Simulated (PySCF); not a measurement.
PySCF was given this input:
```python
from pyscf import gto, scf, dft
from pyscf.prop import polarizability

mol = gto.M(
    atom='''
B     0.911882    0.474764    0.625510
H     0.752248    0.897975    1.722250
H     2.040067    0.274433    0.318112
Cl    0.087798    1.552986   -0.609117
C     0.256078   -1.566883   -0.789023
N     0.119738   -0.951969    0.532564
C    -1.291461   -0.817589    0.898295
H    -0.281642   -2.515260   -0.839374
H    -0.147049   -0.874243   -1.526599
H     1.308151   -1.731950   -1.008966
H     0.580473   -1.546368    1.219088
H    -1.809677   -1.775409    0.826677
H    -1.748816   -0.098692    0.219844
H    -1.371595   -0.434458    1.912824
''',
    basis='6-31g',
    charge=0,
    spin=0,
    verbose=4,
)

mf = dft.RKS(mol)
mf.xc = 'camb3lyp'
mf.kernel()
alpha = mf.Polarizability().polarizability()[2, 2]
print('alpha_zz =', alpha)
```

**Question.** Predict the number of basis functions from PySCF with CAMB3LYP/6-31G, polarisability.

**Answer.** 67

**Question.** What Mulliken (on the basis functions themselves) charges in atom order does CAMB3LYP/6-31G, polarisability give?

**Answer.** B1 0.09, H2 -0.06, H3 -0.06, Cl4 -0.27, C5 -0.27, N6 -0.62, C7 -0.27, H8 0.15, H9 0.21, H10 0.19, H11 0.36, H12 0.15, H13 0.21, H14 0.19

**Question.** What total energy does CAMB3LYP/6-31G, polarisability give?

**Answer.** -621.314193 Ha

**Question.** Predict the polarisability along z from CAMB3LYP/6-31G, polarisability.

**Answer.** 47.0 bohr³

**Question.** What is the computed nuclear repulsion energy (CAMB3LYP/6-31G, polarisability)?

**Answer.** 236.7883 Eh

**Question.** What HOMO-LUMO gap does CAMB3LYP/6-31G, polarisability give?

**Answer.** 10.66 eV
